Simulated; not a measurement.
Results of a calculation; reference values are marked as such.
Lu3+, 68 electrons, occupied as [Kr] 4d10 4f14 5s2 5p5.5 6s0.5 (fractional occupations, a model configuration).

Level of theory: Dirac Kohn-Sham, PBEsol, spin-unpolarised, spherical densities, point nucleus; open shells fill j = l - 1/2 first (a radial shooting solver on a logarithmic mesh with Libxc functionals).

Energy parts (eV):
part                      energy
total                 -396593.21
kinetic                442157.93
electron-nucleus      -984496.71
Hartree                153821.58
exchange-correlation    -8076.00

Orbitals (lengths in bohr, moments of r in powers of bohr; <r^-3> diverges for s and p1/2):
| orbital | occ. | eigenvalue (eV) | <r^-3> | small-component weight |
|---|---|---|---|---|
| 1s1/2 | 2 | -63170.49 | - | 7.11e-02 |
| 2s1/2 | 2 | -10771.39 | - | 1.60e-02 |
| 2p1/2 | 2 | -10282.32 | - | 1.61e-02 |
| 2p3/2 | 4 | -9165.339 | 14140 | 1.46e-02 |
| 3s1/2 | 2 | -2463.450 | - | 5.21e-03 |
| 3p1/2 | 2 | -2247.210 | - | 5.16e-03 |
| 3p3/2 | 4 | -2008.983 | 3142 | 4.75e-03 |
| 3d3/2 | 4 | -1642.010 | 539.6 | 4.63e-03 |
| 3d5/2 | 6 | -1589.983 | 465.4 | 4.52e-03 |
| 4s1/2 | 2 | -513.8263 | - | 1.69e-03 |
| 4p1/2 | 2 | -425.8402 | - | 1.61e-03 |
| 4p3/2 | 4 | -371.5927 | 715.1 | 1.45e-03 |
| 4d3/2 | 4 | -226.9867 | 106.0 | 1.26e-03 |
| 4d5/2 | 6 | -217.0887 | 89.61 | 1.22e-03 |
| 4f5/2 | 6 | -40.0945 | 14.40 | 7.81e-04 |
| 4f7/2 | 8 | -38.5592 | 13.71 | 7.62e-04 |
| 5s1/2 | 2 | -90.4738 | - | 3.53e-04 |
| 5p1/2 | 2 | -65.7597 | - | 2.84e-04 |
| 5p3/2 | 3.5 | -58.5098 | 94.14 | 2.47e-04 |
| 5d3/2 | 0 | -27.2680 | 7.046 | 1.21e-04 |
| 5d5/2 | 0 | -26.6259 | 5.895 | 1.16e-04 |
| 6s1/2 | 0.5 | -25.5853 | - | 6.96e-05 |
| 6p1/2 | 0 | -19.9505 | - | 5.36e-05 |
| 6p3/2 | 0 | -18.8011 | 15.42 | 4.92e-05 |

The highest occupied level is 6s1/2 at -25.585 eV. The configuration is held as typed, so some empty levels lie below it. Summed over all electrons, <r^2> = 34.85 bohr^2, which gives a Langevin (diamagnetic) susceptibility term of -27.6 x 10^-6 cm^3/mol. The density falls to 0.001 e/bohr^3 at r = 3.55 bohr.

The run behind this took 0.23 s of wall time on one thread (processor not recorded).
